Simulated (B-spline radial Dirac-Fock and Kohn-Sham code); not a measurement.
Bk³⁺: non-radiative channels of the N2 vacancy

System: the Bk³⁺ ion in the configuration [Rn] 5f8.

Model: independent-particle radiative and Coulomb Auger rates from relativistic LDA hole-state orbitals, with Dirac-Fock energies. Program: a B-spline atomic structure program. Kinetic energies are configuration averages from the vacuum level; the two-hole energies are estimated from single-hole states.

```
transition  kinetic energy (eV)  width (meV)  share (%)
   N2-N4N6                23.04          629        5.1
   N2-N4N7                34.35         2000       16.3
   N2-N5N6                76.66          843        6.9
   N2-N4O1                141.1          738        6.0
   N2-N4O2                219.2          609        5.0
   N2-N5O2                275.4          498        4.1
   N2-N4O3                298.6          683        5.6
   N2-N4O5                427.9          513        4.2
   N2-N6O2                665.8          420        3.4
   N2-N7O2                680.5          638        5.2
```

Coster-Kronig rates are the weakest part of this model and often come out 1.5 to 2.5 times too large. Super-Coster-Kronig decay this fast strains the one-particle picture, and such widths tend to come out too large. The listed channels hold 62 % of the non-radiative rate. Summed by principal shells, of 12.2 eV in all: NNO 56.8 %, NNN 32.5 %, NNP 6.0 %, NOO 4.0 %, NOP 0.7 %.

Values without a named source are computed, but for edge energies of neutral atoms, which are taken from tables.
